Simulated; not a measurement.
Consider the redistribution: `C[CH2][Sn][NH2]` + `[F][Al]([Cl])[Br]` → `C[CH2][Sn][Br]` + `[NH2][Al]([F])[Cl]`.

Gas-phase electronic energies from the program, PBE0-D4/def2-TZVP geometries. CCSD(T)/CBS is the MP2 limit (def2-TZVPP, def2-QZVPP) plus CCSD(T) − MP2 in def2-TZVPP, frozen cores. Functionals use def2-TZVPP. B3LYP here is the variant with VWN-RPA as its local correlation; programs differ in this. Elements past krypton have def2 core potentials. For Br, Sn outer-core shells are correlated without core-valence functions, which leaves a few kJ/mol of doubt a bond. Scalar relativity is left out up to krypton. Each species was taken in one conformer, which may not be the lowest.

Problem. Is it downhill or uphill in electronic energy at CCSD(T)/CBS, and by how much? (Best estimate.)

Solution. The calculation gave: Downhill: ΔE = -50.2 kJ/mol.

Problem. What do these levels give: LDA (SPW92), revPBE-D4, r2SCAN-D4, B3LYP-D4, BHLYP-D4, BLYP, r2SCAN, B3LYP, MP2/def2-SVP, CCSD/def2-TZVPP, HF/def2-QZVPP, HF/CBS(def2)? (Estimate.)

Solution. The program gave: LDA (SPW92) -48.7, revPBE-D4 -47.3, r2SCAN-D4 -50.8, B3LYP-D4 -57.3, BHLYP-D4 -61.9, BLYP -54.8, r2SCAN -50.9, B3LYP -57.8, MP2/def2-SVP -47.8, CCSD/def2-TZVPP -49.7, HF/def2-QZVPP -64.6, HF/CBS(def2) -64.6 kJ/mol.

Problem. What do rigid-rotor, harmonic-oscillator terms from PBE0-D4/def2-TZVP frequencies (298.15 K, 1 bar) make of the CCSD(T)/CBS value? (An estimate is asked.)

Solution. Computed: ΔZPE = +0.4 kJ/mol, ΔH = -49.4 kJ/mol, ΔS = 2 J/(mol·K), ΔG = -50.1 kJ/mol. Modes under 50 cm⁻¹ make the entropy rough.

Largest T1 diagnostic among the species: 0.015.

Leaving LDA and LC-ωPBE aside and taking each functional with its dispersion term where it has one, the values spread over 14.6 kJ/mol, from BHLYP-D4 to revPBE-D4. From PBE to PBE0 (25 % exact exchange), in def2-TZVPP and without D4, ΔE moves by −4.0 kJ/mol.

Wall-clock times of runs on species here (4 to 11 atoms): revPBE-D4/def2-TZVPP single point (4 runs), 1.1 to 2.2 s each on 2 to 4 threads; LC-wPBE/def2-TZVPP single point, 2.6 s on 4 threads; r2SCAN-D4/def2-TZVPP single point (4 runs), 2.5 to 4.9 s each on 2 to 4 threads; PBE0-D4/def2-TZVP vibrational analysis (4 runs), 45 s to 2.4 min each on 2 to 4 threads. They ran on Arm Neoverse V2 or Intel Xeon 6975P-C (where recorded). Some hosts were shared, and the program was a development build.
